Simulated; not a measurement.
Results of a calculation; reference values are marked as such.
Species: neutral moscovium. Configuration: [Rn] 5f14 6d10 7s2 7p3 (a chosen configuration; the ground configuration is not known).

Level of theory: scalar-relativistic Kohn-Sham, PBE, spin-polarised, spherical densities, finite nucleus; open shells are filled with parallel spins first (spin-orbit coupling, left out, can overturn this in heavy ions); Fermi nuclear charge, rms radius 6.1 fm (estimated from 0.836 A^(1/3) + 0.57 fm) (a radial shooting solver on a logarithmic mesh with Libxc functionals).

Energy parts (hartree):
total: -50426.5800
kinetic: 68430.8867
electron-nucleus: -135893.3489
Hartree: 17754.5268
exchange-correlation: -718.6445

Orbitals (lengths in bohr, moments of r in powers of bohr; <r^-3> diverges for s and p1/2):
orbital  occ.  eigenvalue (hartree)      <r^2>      <r^4>  <r^-3>   <1/r>
1s up       1             -7601.715  0.0001275  5.218e-08       -   201.2
1s down     1             -7601.714  0.0001275  5.218e-08       -   201.2
2s up       1             -1568.983   0.001846  6.221e-06       -   47.48
2s down     1             -1568.983   0.001846  6.221e-06       -   47.48
2p up       3             -1154.626   0.001988  8.049e-06  132400   32.56
2p down     3             -1154.626   0.001988  8.049e-06  132400   32.56
3s up       1             -423.4813    0.01210  0.0002233       -   16.76
3s down     1             -423.4808    0.01210  0.0002233       -   16.76
3p up       3             -313.3866    0.01490  0.0003484   35270   12.76
3p down     3             -313.3862    0.01490  0.0003484   35270   12.76
3d up       5             -250.3189    0.01282  0.0002846    2963   11.41
3d down     5             -250.3186    0.01282  0.0002846    2963   11.41
4s up       1             -122.7883    0.05397   0.004149       -   7.304
4s down     1             -122.7877    0.05397   0.004149       -   7.304
4p up       3             -87.21652    0.06975   0.007015   10360   5.822
4p down     3             -87.21592    0.06975   0.007015   10360   5.822
4d up       5             -63.25440    0.07538   0.008562   824.2   5.189
4d down     5             -63.25379    0.07538   0.008562   824.2   5.189
4f up       7             -41.52250    0.06765   0.007643   193.4   4.818
4f down     7             -41.52191    0.06765   0.007643   193.4   4.818
5s up       1             -32.85087     0.2061    0.05871       -   3.470
5s down     1             -32.84976     0.2061    0.05871       -   3.470
5p up       3             -20.93271     0.2809     0.1105    3022   2.796
5p down     3             -20.93171     0.2809     0.1104    3022   2.796
5d up       5             -12.11212     0.3576     0.1858   214.5   2.393
5d down     5             -12.11083     0.3576     0.1858   214.5   2.393
5f up       7              -4.10645     0.4972     0.4014   38.17   1.973
5f down     7              -4.10465     0.4972     0.4012   38.18   1.973
6s up       1              -6.47655     0.8260     0.9481       -   1.605
6s down     1              -6.47358     0.8261     0.9482       -   1.605
6p up       3              -3.14850      1.297      2.410   649.8   1.229
6p down     3              -3.14602      1.295      2.395   650.0   1.229
6d up       5              -0.79627      2.502      10.22   29.41  0.8771
6d down     5              -0.78354      2.435      9.543   30.05  0.8859
7s up       1              -0.68934      4.818      34.87       -  0.6202
7s down     1              -0.64884      4.666      32.69       -  0.6325
7p up       3              -0.17605      12.02      241.6   52.39  0.3865
7p down     0              -0.11313      12.19      257.0   53.88  0.3879

The highest occupied level is 7p up at -4.790 eV. The electron density at the nucleus is 5.385e+07 e/bohr^3 (large components only). The spin density at the nucleus is -174.9 e/bohr^3 (1s -4.7, 2s 2.4, 3s 1.3, 4s 0.2, 5s 1.3, 6s 2.7, 7s -178.2). Summed over all electrons, <r^2> = 94.79 bohr^2, which gives a Langevin (diamagnetic) susceptibility term of -75.1 x 10^-6 cm^3/mol. The density falls to 0.001 e/bohr^3 at r = 4.88 bohr.

Time and hardware: the calculation behind this took 0.61 s of wall time on one thread (processor not recorded).
